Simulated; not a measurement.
Values are calculated unless marked as measured or tabulated.
All-electron atom: the osmium ion Os0.75+ in [Xe] 4f14 6s2 5d(up 3.25, down 2) (fractional occupations, a model configuration).

Code: a radial shooting solver on a logarithmic mesh with Libxc functionals. Model: scalar-relativistic Kohn-Sham, PBEsol, spin-polarised, spherical densities, finite nucleus; Fermi nuclear charge, rms radius 5.4126 fm.

Energy parts (eV):
part                       energy
total                  -469274.54
kinetic                 519870.55
electron-nucleus      -1162376.11
Hartree                 182290.14
exchange-correlation     -9059.12

Orbitals (lengths in bohr, moments of r in powers of bohr):
orbital  occ.  eigenvalue (eV)      <r>
1s up       1        -73827.42  0.01774
1s down     1        -73827.42  0.01774
2s up       1        -12865.85  0.07493
2s down     1        -12865.78  0.07493
2p up       3        -11208.77  0.06729
2p down     3        -11208.71  0.06729
3s up       1        -3000.180   0.1940
3s down     1        -3000.153   0.1940
3p up       3        -2513.387   0.1946
3p down     3        -2513.357   0.1946
3d up       5        -1968.368   0.1762
3d down     5        -1968.318   0.1762
4s up       1        -639.2446   0.4320
4s down     1        -639.1762   0.4320
4p up       3        -479.4966   0.4596
4p down     3        -479.4313   0.4595
4d up       5        -280.9262   0.4892
4d down     5        -280.8487   0.4891
4f up       7         -60.2638   0.5568
4f down     7         -60.1309   0.5559
5s up       1         -99.9202    1.005
5s down     1         -99.3548    1.004
5p up       3         -59.1862    1.166
5p down     3         -58.4707    1.164
5d up    3.25         -13.9689    1.718
5d down     2         -13.1743    1.732
6s up       1         -12.3123    2.736
6s down     1         -11.8639    2.774

The highest occupied level is 6s down at -11.864 eV. The density falls to 0.001 e/bohr^3 at r = 4.34 bohr. Summed over all electrons, <r^2> = 57.84 bohr^2, which gives a Langevin (diamagnetic) susceptibility term of -45.8 x 10^-6 cm^3/mol.

Run time: the calculation behind this took 0.5 s of wall time on one thread (processor not recorded).
